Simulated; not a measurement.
One change: `O=C=[N][Hf]([OH])([OH])[F]` becomes `[OH][Hf]([OH])([F])[F]`.

PBE0-D4/def2-TZVP geometries, multiplicity 1. Each molecule was computed in one conformer, which needn't be the lowest.

Elements past krypton have def2 core potentials.

| property | `O=C=[N][Hf]([OH])([OH])[F]` |
| --- | --- |
| HOMO energy (PBE/def2-TZVPP) / eV | -7.11 |
| HOMO–LUMO gap (PBE0/def2-TZVPP) / eV | 8.15 |
| LUMO energy (B3LYP/def2-TZVPP) / eV | -0.70 |
| LUMO energy (ωB97M-V/def2-TZVPP) / eV | 0.75 |
| HOMO energy (PBE0/def2-TZVPP) / eV | -8.54 |
| HOMO–LUMO gap (ωB97M-V/def2-TZVPP) / eV | 11.53 |

(1) What does the change do to each property? (Estimate.)

Results:

(1) The program gave:
| property | `[OH][Hf]([OH])([F])[F]` | shift |
| --- | --- | --- |
| HOMO energy (PBE/def2-TZVPP) / eV | -7.84 | -0.73 |
| HOMO–LUMO gap (PBE0/def2-TZVPP) / eV | 9.23 | 1.08 |
| LUMO energy (B3LYP/def2-TZVPP) / eV | -0.70 | 0.00 |
| LUMO energy (ωB97M-V/def2-TZVPP) / eV | 0.78 | 0.03 |
| HOMO energy (PBE0/def2-TZVPP) / eV | -9.58 | -1.04 |
| HOMO–LUMO gap (ωB97M-V/def2-TZVPP) / eV | 12.81 | 1.28 |

B3LYP here is the variant with VWN-RPA as its local correlation; programs differ in this.

Positive LUMOs are unbound, so they and the gaps depend on the basis.

Wall-clock times of runs on species here (7 to 9 atoms): PBE0-D4/def2-TZVPP single point (2 runs), 2.1 to 8 s each on 2 to 4 threads; PBE0-D4/def2-TZVP vibrational analysis, 91 s on 4 threads. They ran on AMD EPYC 7R13 or Arm Neoverse V1. The hosts were shared with other jobs. The program was a development build.
